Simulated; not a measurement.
```yaml
crystal:
  periodic: [false, false, false]
  atoms:
    - {symbol: Co, position_ang: [-0.024510, -0.038424, 0.023233]}
    - {symbol: N, position_ang: [-0.128366, -0.149662, 1.945404]}
    - {symbol: H, position_ang: [-0.868678, -0.842011, 2.236479]}
    - {symbol: H, position_ang: [-0.339931, 0.753906, 2.339858]}
    - {symbol: H, position_ang: [0.797253, -0.427231, 2.317883]}
    - {symbol: N, position_ang: [0.139405, 0.178394, -1.917673]}
    - {symbol: H, position_ang: [0.790631, 0.826856, -2.213469]}
    - {symbol: H, position_ang: [-0.830389, 0.370705, -2.350893]}
    - {symbol: H, position_ang: [0.396621, -0.799740, -2.348489]}
    - {symbol: O, position_ang: [1.907283, -0.115883, 0.171986]}
    - {symbol: C, position_ang: [2.671096, 0.891968, -0.031721]}
    - {symbol: C, position_ang: [4.164077, 0.531890, -0.044690]}
    - {symbol: C, position_ang: [2.282946, 2.240933, -0.162049]}
    - {symbol: C, position_ang: [0.978658, 2.670880, -0.030155]}
    - {symbol: C, position_ang: [0.638367, 4.151987, 0.014947]}
    - {symbol: O, position_ang: [-0.068815, 1.868509, 0.101135]}
    - {symbol: H, position_ang: [4.757631, 1.388861, -0.076235]}
    - {symbol: H, position_ang: [4.393269, -0.006700, 0.918688]}
    - {symbol: H, position_ang: [4.341350, -0.161404, -0.844393]}
    - {symbol: H, position_ang: [3.043928, 2.992476, -0.224659]}
    - {symbol: H, position_ang: [1.516793, 4.796052, -0.135906]}
    - {symbol: H, position_ang: [0.065367, 4.405957, 0.945719]}
    - {symbol: H, position_ang: [-0.087728, 4.376252, -0.799250]}
    - {symbol: O, position_ang: [-1.887055, 0.069717, -0.109849]}
    - {symbol: C, position_ang: [-2.680733, -0.884893, -0.008399]}
    - {symbol: C, position_ang: [-4.146206, -0.526721, 0.032323]}
    - {symbol: C, position_ang: [-2.280781, -2.226092, 0.131253]}
    - {symbol: C, position_ang: [-0.913157, -2.650759, 0.001815]}
    - {symbol: C, position_ang: [-0.570965, -4.137367, -0.010703]}
    - {symbol: O, position_ang: [0.048229, -1.935924, -0.056913]}
    - {symbol: H, position_ang: [-4.768815, -1.420692, 0.134446]}
    - {symbol: H, position_ang: [-4.317258, 0.192798, 0.821614]}
    - {symbol: H, position_ang: [-4.359838, -0.025207, -0.913849]}
    - {symbol: H, position_ang: [-3.010566, -2.945448, 0.254810]}
    - {symbol: H, position_ang: [-1.505628, -4.783335, 0.117477]}
    - {symbol: H, position_ang: [0.096506, -4.305451, 0.852262]}
    - {symbol: H, position_ang: [-0.150536, -4.344317, -0.994207]}
basis:
  gaussian: {orbitals: def2-SVP, fitting: {mean_field: def2-universal-jkfit}, nuclear_model: gaussian, point_charges: [{charge: 0.50, position_ang: [9.552, 0.010, 0.291]}]}
total_charge: 1
hamiltonian: {xc: {name: wB97X-V}}
scf: {omitted_lower_state_checks: [starts]}
```

```sh
$ dft run in.yaml --threads 2 --pin off --events-out ev --progress --plain --max-ram 22528MiB --backend cuda --devices 0, --max-vram 18GiB
```

Output, abridged:

```
Functional definition: wB97X-V
1836 factors; integrals over basis functions are off by at most 2.5e-1 eV
1836 factors; integrals over basis functions are off by at most 3.2e-7 eV
mean field evaluation 1: about -59433.7531 eV, gradient 1.1e2 eV
mean field evaluation 2: about -59050.0578 eV, gradient 4.0e2 eV
mean field evaluation 4: about -59451.0821 eV, gradient 6.1e1 eV
mean field evaluation 8: about -59457.1814 eV, gradient 1.2e0 eV
mean field evaluation 16: about -59457.1842 eV, gradient 4.6e-3 eV
mean field -59457.18424111 eV, -2185.0112193337 hartree, gradient 6.1e-5 eV, S^2 0.000000; 0 other end points of the search recorded, 0 dependent functions left out
reference -59457.18423741 eV, -2185.0112191979 hartree; 76, 76 occupied and 279, 279 virtual orbitals, 1836 factors
Total energy: -59457.18423741 eV, -2185.0112191979 hartree
Checks for a lower state left out: starts
```

Hardware: 2 threads of AMD EPYC 7R13 on a shared host and a share (18 GiB) of an NVIDIA H100 80GB HBM3. Wall time 6.5 s, peak host memory 1 GiB.

The restricted singlet is unstable towards broken spin symmetry in Hartree–Fock (as tested in another run); at RKS ωB97X-V/def2-SVP this wasn't settled.
